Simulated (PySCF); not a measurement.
A species of formula C5H4FN has this rotational fingerprint, computed with PySCF, PBE0-D3(BJ)/def2-SVP geometry optimisation, gas phase:

- Rotational constants: A = 4694, B = 1443, C = 1163 MHz
- Dipole components: |μa| = 1.52 D, |μb| = 3.16 D, |μc| = 1.13 D
- Inertial defect: -23.32 u·Å²
- κ: -0.84

Question: Which structure is it? (One computed conformer of each.)
A. `Fc1ccncc1`
B. 3-fluoropyridine (`Fc1cccnc1`)
C. `[N:1]#[C:2][C:3]#[C:4][CH2:5][CH2:6][F:7]` with C4–C5–C6–F7 180°
D. `N#CC(C)=C=CF`
E. `N#C[C@H]1CC=C1F`
F. `Fc1ccccn1` (2-fluoropyridine)

Answer: D. It is CC(=C=CF)C#N, an asymmetric top, point group C1. The candidates at the same level (rigid rotor, commonest isotopes):

```
         SMILES  A (MHz)  B (MHz)  C (MHz)  μa (D)  μb (D)  μc (D)  Δ (u·Å²)  point group                        rotor
      N#CC#CCCF    20546    809.7    786.8    3.22    0.57    0.00     -6.39           Cs  near-prolate asymmetric top
      Fc1ccncc1     6028     2591     1812    0.86    0.00    0.00      0.00          C2v               asymmetric top
      Fc1cccnc1     5869     2644     1823    0.24    1.96    0.00      0.00           Cs               asymmetric top
      Fc1ccccn1     5910     2704     1855    2.55    1.79    0.00      0.00           Cs               asymmetric top
N#C[C@H]1CC=C1F     4305     2327     1643    3.01    2.40    1.19    -27.02           C1               asymmetric top
   CC(=C=CF)C#N     4694     1443     1163    1.52    3.16    1.13    -23.32           C1               asymmetric top
```

`Fc1ccccn1` has B 87 % too high; `N#C[C@H]1CC=C1F` has B 61 % too high; `Fc1cccnc1` has B 83 % too high; `Fc1ccncc1` has B 80 % too high; `N#CC#CCCF` has A 338 % too high. No structure here is proved a minimum.

Run times: 6 timed runs behind this (PBE0-D3(BJ)/def2-SVP geometry optimisation; inputs of 11 atoms) took 27 to 46 s of wall time each (median 30 s), on one thread of Arm Neoverse V1 (where recorded). Some hosts were shared with other jobs.
